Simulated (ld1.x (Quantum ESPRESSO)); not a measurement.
**Pseudopotential generation for Fe (Z = 26): ultrasoft, PBEsol, scalar-relativistic.**

```
Element                 : iron (Fe)
Generator               : ld1.x (Quantum ESPRESSO) 7.5
Type                    : ultrasoft
Functional              : PBEsol
Relativity              : scalar-relativistic
Frozen core             : [Ar]
Valence charge          : 8
Reference configuration : 3d6.5 4s1.5 4p0
Partial waves           : 4s (bound): rcut 1.60, rcutus 1.85 bohr; 4s channel at 3.25 Ry: rcut 1.60, rcutus 1.85 bohr; 4p (bound, empty): rcut 2.50, rcutus 2.95 bohr; 4p channel at 0.65 Ry: rcut 2.50, rcutus 2.95 bohr; 3d (bound): rcut 0.80, rcutus 0.90 bohr; 3d channel at 0.2 Ry: rcut 0.80, rcutus 0.90 bohr
Local potential         : all-electron potential smoothed inside 1.55 bohr (lloc = -2)
Core correction         : a·sin(br)/r model core, default radius (core density twice the valence density)
Augmentation charge     : built from norm-conserving waves at rcut, not smoothed further
```

All-electron outer shells of the reference configuration (PBEsol, scalar-relativistic, ld1.x):

```
shell  level (eV)  outermost node (bohr)  outermost maximum (bohr)
   3s      -91.30                   0.33                      0.70
   3p      -57.53                   0.30                      0.72
   3d       -5.51                      –                      0.72
   4s       -4.75                   1.01                      2.47
   4p       -1.04                   1.11                      3.51
```

Problem. Is a potential produced?

Solution. No. ld1.x (Quantum ESPRESSO) 7.5 stopped with "run_pseudo: Errors in PS-KS equation": the pseudo-atom solver did not find the valence states with the expected number of nodes, which is the usual sign of a ghost state. Before that it printed "Warning: n=1, l=0 expected 0 nodes, found 1".

Cost: the calculation behind this lasted 0.53 s of wall time on one thread (processor not recorded).
